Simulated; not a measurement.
Species: Db. Configuration: [Rn] 5f14 6d3 7s2. Method: scalar-relativistic Kohn-Sham, r2SCAN, spin-polarised, spherical densities, finite nucleus; open shells are filled with parallel spins first (spin-orbit coupling, left out, can overturn this in heavy ions); meta-GGA in the generalised Kohn-Sham scheme; Fermi nuclear charge, rms radius 5.96 fm (estimated from 0.836 A^(1/3) + 0.57 fm); hard spherical wall at 10 bohr; computed with a radial shooting solver on a logarithmic mesh with Libxc functionals.

Normalised radial functions P(r) = r R(r), r in bohr:

r	5f down	7s up
0.001978	0.0000	0.0488
0.002703	0.0000	0.0530
0.003722	0.0000	0.0546
0.005085	0.0000	0.0513
0.007003	0.0001	0.0402
0.009567	0.0003	0.0197
0.01318	0.0009	-0.0117
0.018	0.0027	-0.0474
0.02479	0.0080	-0.0751
0.03386	0.0217	-0.0720
0.04663	0.0559	-0.0200
0.06371	0.1283	0.0630
0.08774	0.2647	0.1097
0.1199	0.4527	0.0392
0.1651	0.6170	-0.1098
0.2255	0.5749	-0.1307
0.3105	0.1654	0.0709
0.4243	-0.4976	0.2101
0.5843	-1.0512	0.0035
0.7982	-1.1382	-0.2909
1.099	-0.8441	-0.2296
1.502	-0.4698	0.1770
2.068	-0.1927	0.5667
2.825	-0.0594	0.6518
3.891	-0.0132	0.4631
5.315	-0.0020	0.2133
7.32	-0.0002	0.0558
10	0.0000	0.0000

5f down: eigenvalue -23.494 eV, 1 radial node at r = 0.338 bohr, <r> = 0.894 bohr, 90 % of the charge inside 1.39 bohr. 7s up: eigenvalue -7.149 eV, 6 radial nodes at r = 0.0118, 0.0505, 0.131, 0.283, 0.586, 1.33 bohr, <r> = 3.05 bohr, 90 % of the charge inside 4.47 bohr.

Timing: the calculation behind this took 0.46 s of wall time on one thread (processor not recorded).
